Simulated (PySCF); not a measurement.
Input for PySCF:
```python
from pyscf import gto, scf

mol = gto.Mole()
mol.atom = '''
    S    -0.000000   -0.000000   -1.559634
    C     0.000000    0.000000    0.000000
    S     0.000000    0.000000    2.027524
'''
mol.basis = 'def2-sv(p)'
mol.charge = 1
mol.spin = 1
mol.verbose = 4
mol.build()

mf = scf.UHF(mol)
mf.kernel()
mf.analyze()
```

### Question
Estimate the number of basis functions that HF/def2-SV(P) in PySCF returns for this input.

### Answer
50

### Question
What total energy does HF/def2-SV(P) give?

### Answer
-1664.479052 Ry

### Question
What is the computed <S^2> (HF/def2-SV(P))?

### Answer
0.812

These values belong to the state on which the SCF converged, which isn't shown to be the lowest.
